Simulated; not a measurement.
One change: `CC([SiH3])CCl` becomes `CC([SiH3])I`.

PBE0-D4/def2-TZVP geometries, multiplicity 1. Each molecule was computed in one conformer, which needn't be the lowest.

Elements past krypton have def2 core potentials.  Spin–orbit coupling is left out; it splits and shifts lone-pair levels of the heavy atoms by tenths of an eV.

```
                                          property  `CC([SiH3])CCl`
               HOMO–LUMO gap (PBE/def2-TZVPP) / eV             6.25
           HOMO–LUMO gap (ωB97M-V/def2-TZVPP) / eV            12.49
size of the dipole moment (ωB97M-V/def2-TZVPP) / D             1.43
              HOMO–LUMO gap (PBE0/def2-TZVPP) / eV             8.57
  size of the dipole moment (B3LYP/def2-TZVPP) / D             1.44
                LUMO energy (PBE0/def2-TZVPP) / eV             0.31
```

**Question.** Give the same properties after the change, and the shifts. (Best estimate.)

**Answer.** The calculation gave: 
```
                                          property  `CC([SiH3])I`  shift
               HOMO–LUMO gap (PBE/def2-TZVPP) / eV           4.14  -2.11
           HOMO–LUMO gap (ωB97M-V/def2-TZVPP) / eV          10.23  -2.26
size of the dipole moment (ωB97M-V/def2-TZVPP) / D           1.64   0.21
              HOMO–LUMO gap (PBE0/def2-TZVPP) / eV           6.17  -2.40
  size of the dipole moment (B3LYP/def2-TZVPP) / D           1.66   0.22
                LUMO energy (PBE0/def2-TZVPP) / eV          -1.06  -1.37
```

With PBE0 the HOMO rises by 1.03 eV and the LUMO falls by 1.37 eV, so the gap narrows by about 2.40 eV. PBE moves the HOMO by 0.79 eV and ωB97M-V by 1.13 eV. Dipoles are sizes alone; their direction can turn.

B3LYP here is the variant with VWN-RPA as its local correlation; programs differ in this.

Positive LUMOs are unbound, so they and the gaps depend on the basis.

Wall-clock times of runs on species here (11 to 14 atoms): PBE0-D4/def2-TZVPP single point (2 runs), 3.8 to 4.8 s each; wB97M-V/def2-TZVPP single point (2 runs), 14 to 16 s each; PBE0-D4/def2-TZVP relaxation (2 runs), 22 to 27 s each. They ran on 4 threads of Arm Neoverse V1 or Arm Neoverse V2. The hosts were shared, so the times are rough. The program was a development build.
